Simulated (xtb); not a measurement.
Input for xtb:
```
$ xtb mol.xyz --gfn 1 --json

# file mol.xyz
10

C      1.21347580    -0.33489211    -0.00053948
C     -0.01511352     0.57959694    -0.00065065
N     -1.29044637    -0.11469946     0.00111158
H      2.12582993     0.25587901    -0.00190763
H      1.21478843    -0.97056086     0.88382899
H      1.21344556    -0.97257980    -0.88345425
H      0.00625613     1.22117055    -0.88594093
H      0.00760037     1.22319154     0.88313798
H     -1.36186295    -0.71028181     0.82013011
H     -1.36310650    -0.71215141    -0.81643455
```

Q: What total energy does GFN1-xTB (xtb) give?

A: -11.2113 Eh

Q: Estimate the partial charges in atom order that GFN1-xTB returns for this input.

A: C1 -0.11, C2 0.10, N3 -0.49, H4 0.03, H5 0.03, H6 0.03, H7 0.02, H8 0.02, H9 0.19, H10 0.19

Q: What is the computed HOMO-LUMO gap (GFN1-xTB)?

A: 7.56 eV

Q: Estimate the dipole moment that GFN1-xTB returns for this input.

A: 1.79 D
